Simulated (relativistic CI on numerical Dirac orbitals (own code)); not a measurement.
**Es2+ (5f11) in a crystal field**

Calculated by Dirac-Coulomb-Breit CI, orbitals from a KLI potential per configuration, a model potential for QED, one configuration in a parametric crystal field, unscaled Slater integrals (own radial code). With so little scaling, terms lie 10 to 35 % too far apart, which can change the order of excited levels.

Field parameters in Wybourne normalisation; cubic f-shell fields have B⁴₄ = √(5/14) B⁴₀ and B⁶₄ = −√(7/2) B⁶₀. The field is a parameter set, without covalency.

S is read from ⟨S²⟩ = S(S + 1).

Powder χT (cm³ K mol⁻¹) by Van Vleck's formula, with temperature-independent terms:

```tsv
Field	2 K	5 K	10 K	20 K	50 K	100 K	200 K	300 K
D3h, B20 = 1600, B40 = 430, B60 = 110, B66 = 220 cm⁻¹	7.53	9.23	10	10.3	10.7	11	11.2	11.2
D4h, B20 = 1790, B40 = 1210, B44 = -390, B60 = 380, B64 = 140 cm⁻¹	8.31	9.6	9.97	10.2	10.7	11	11.2	11.2
D4h, B20 = -170, B40 = 3730, B44 = -1940, B60 = 120, B64 = 1150 cm⁻¹	4.76	5.25	6.05	7.37	9.12	10.1	10.6	10.9
D4h, B20 = -1100, B40 = -740, B44 = -20, B60 = -650, B64 = 470 cm⁻¹	9.33	9.36	9.41	9.5	9.79	10.2	10.8	11.1
Oh, B40 = -4330, B60 = 1170 cm⁻¹	4.52	4.83	5.35	6.48	8.81	9.78	10.2	10.5
Oh, B40 = -2830, B60 = 640 cm⁻¹	3.8	4.53	5.77	7.92	9.81	10.2	10.6	10.8
```

Task: For Oh, B40 = -4330, B60 = 1170 cm⁻¹: what effective moment follows at 300 K?

Result: μ_eff = √(8χT) = 9.15 μB. The LS value g√(J(J + 1)) of the free ion's 4I°_15/2 level is 9.58 μB.
